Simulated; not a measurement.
Intended: C5H7, doublet, geometry from GFN2-xTB, CCSD/STO-3G.

Input for the program:
Input:
```yaml
crystal:
  periodic: [false, false, false]
  atoms:
    - {symbol: C, position_ang: [-0.00592064, 0.06255727, 0.04919876]}
    - {symbol: C, position_ang: [0.05276925, 0.74146840, 1.29776337]}
    - {symbol: C, position_ang: [-0.04143606, -0.73565075, 1.32173897]}
    - {symbol: C, position_ang: [0.71684363, 0.01914460, -1.25871358]}
    - {symbol: C, position_ang: [-0.78709602, 0.06699964, -1.21998696]}
    - {symbol: H, position_ang: [0.71989492, 1.44391333, 1.74538562]}
    - {symbol: H, position_ang: [-0.98300469, -1.19090749, 1.60534724]}
    - {symbol: H, position_ang: [0.81949464, -1.32985821, 1.61492175]}
    - {symbol: H, position_ang: [1.19255360, -0.91053662, -1.53692256]}
    - {symbol: H, position_ang: [1.25302117, 0.90112219, -1.57731201]}
    - {symbol: H, position_ang: [-1.33584518, -0.82610055, -1.48128458]}
    - {symbol: H, position_ang: [-1.27707539, 0.98525249, -1.51013864]}
basis:
  gaussian:
    orbitals: STO-3G
total_charge: 1
magnetization: {spin_polarized: true, initial_magnetization: 1}
correlation: {method: ccsd}
```

It wrote (shortened):

```
Error: a molecule whose nuclei and cores have a total charge of 37 cannot have a net charge of 1 together with 1 unpaired electrons
```

Task: What went wrong, and how is it mended?

Result: The charge was typed as 1. The program stops before any SCF cycle: `Error: a molecule whose nuclei and cores have a total charge of 37 cannot have a net charge of 1 together with 1 unpaired electrons`. Mend: total_charge 0.
```diff
     orbitals: STO-3G
-total_charge: 1
 magnetization: {spin_polarized: true, initial_magnetization: 1}
```
The mended run converges to -191.26484 Eh.
